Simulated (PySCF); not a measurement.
A series of substituents X on one scaffold: vinyl-X. All species are isolated molecules in the gas phase. One relaxed conformer stands for each flexible species; it need not be the lowest. Strings in code marks are SMILES.

Level of theory: TPSSh-D3(BJ)/def2-TZVP // B3LYP-D3(BJ)/def2-TZVP in PySCF. All candidates: neutral, multiplicity 1. Excitations are Tamm–Dancoff values on a coarser integration grid. The basis has no diffuse functions, so Rydberg states are missing or too high.

```json
{
 "S1 excitation (TDA)": "3.59 eV",
 "HOMO": "-6.42 eV",
 "T1 excitation (TDA)": "3.10 eV"
}
```

Task: Say which member has these values.
A. `C=CN(C)C` (C–C–N–C torsion 6°)
B. `C=CC(C)=O` (C–C–C–O torsion 0°)
C. `C=CC(N)=O` (C–C–C–O torsion 0°)
D. `C=C[SiH3]`

Result: B, `C=CC(C)=O` (C–C–C–O torsion 0°). The others give `C=CN(C)C` (C–C–N–C torsion 6°): 5.59 eV, -4.99 eV, 4.02 eV; `C=CC(N)=O` (C–C–C–O torsion 0°): 4.37 eV, -6.53 eV, 3.95 eV; `C=C[SiH3]`: 6.85 eV, -7.35 eV, 4.29 eV
